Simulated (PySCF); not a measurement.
C$_{3}$H$_{10}$BO$_{3}$, charge +1, singlet, at a GFN2-xTB geometry; R2SCAN/6-31G in PySCF.

This input is right and runs as meant.

PySCF was given this input:
```python
from pyscf import gto, scf, dft

mol = gto.Mole()
mol.atom = '''
    C     0.156834    2.534257   -0.347859
    O    -0.537084    1.317305   -0.096185
    B    -0.124838    0.080010    0.000554
    O    -0.802504   -1.025435    0.180717
    C    -2.222883   -1.163896    0.268448
    O     1.380329   -0.199755   -0.135851
    C     1.905510   -1.529007    0.093276
    H     0.844608    2.428267   -1.187666
    H     0.694947    2.851687    0.547406
    H    -0.598752    3.279958   -0.591039
    H    -2.715287   -0.194729    0.222363
    H    -2.446431   -1.658715    1.212787
    H    -2.547655   -1.791822   -0.560504
    H     1.948700    0.470369    0.276337
    H     2.911386   -1.573423   -0.321513
    H     1.914593   -1.770253    1.155556
    H     1.255388   -2.226431   -0.429140
'''
mol.basis = '6-31g'
mol.charge = 1
mol.spin = 0
mol.verbose = 4
mol.build()

mf = dft.RKS(mol)
mf.xc = 'r2scan'
mf.kernel()
```

It converges to -370.36399 Eh.

Edit:
```diff
 mol.basis = '6-31g'
-mol.charge = 1
+mol.charge = 2
 mol.spin = 0
```

Problem. Predict the outcome of the edited job.

Solution. The charge was typed as 2. The program stops before any SCF cycle: `RuntimeError: Electron number 55 and spin 0 are not consistent`.

Edit:
```diff
 mf.xc = 'r2scan'
+mf.max_cycles = 200
+mf.conv_tol = 1e-2
 mf.kernel()
```

Problem. What happens when this is run?

Solution. mf.max_cycles is no attribute (max_cycle is), and conv_tol is loose. The run ends without an error, but with the wrong result: -370.36206 Eh against -370.36399 Eh for the correct input (1.21 kcal/mol).

Edit:
```diff
 mol.atom = '''
-    C     0.156834    2.534257   -0.347859
-    O    -0.537084    1.317305   -0.096185
-    B    -0.124838    0.080010    0.000554
-    O    -0.802504   -1.025435    0.180717
-    C    -2.222883   -1.163896    0.268448
-    O     1.380329   -0.199755   -0.135851
-    C     1.905510   -1.529007    0.093276
-    H     0.844608    2.428267   -1.187666
-    H     0.694947    2.851687    0.547406
-    H    -0.598752    3.279958   -0.591039
-    H    -2.715287   -0.194729    0.222363
-    H    -2.446431   -1.658715    1.212787
-    H    -2.547655   -1.791822   -0.560504
-    H     1.948700    0.470369    0.276337
-    H     2.911386   -1.573423   -0.321513
-    H     1.914593   -1.770253    1.155556
-    H     1.255388   -2.226431   -0.429140
+C     0.15683431    2.53425652   -0.34785853
+O    -0.53708415    1.31730493   -0.09618469
+B    -0.12483788    0.08001048    0.00055359
+O    -0.80250431   -1.02543469    0.18071736
+C    -2.22288310   -1.16389613    0.26844763
+O     1.38032908   -0.19975549   -0.13585076
+C     1.90550999   -1.52900677    0.09327589
+H     0.84460794    2.42826681   -1.18766603
+H     0.69494662    2.85168721    0.54740565
+H    -0.59875153    3.27995768   -0.59103949
+H    -2.37060424   -0.87314594    0.25462232
+H    -2.44643146   -1.65871481    1.21278740
+H    -2.54765464   -1.79182191   -0.56050416
+H     1.94869990    0.47036884    0.27633700
+H     2.91138608   -1.57342308   -0.32151260
+H     1.91459255   -1.77025310    1.15555638
+H     1.25538843   -2.22643081   -0.42914037
 '''
```

Problem. What does the program do after this edit?

Solution. Atom 11 was placed far too close to atom 5. The run ends without an error, but with the wrong result: -367.42519 Eh against -370.36399 Eh for the correct input (2.94 Eh). Signs: nuclear repulsion 332.99 Eh in place of 325.20 Eh.
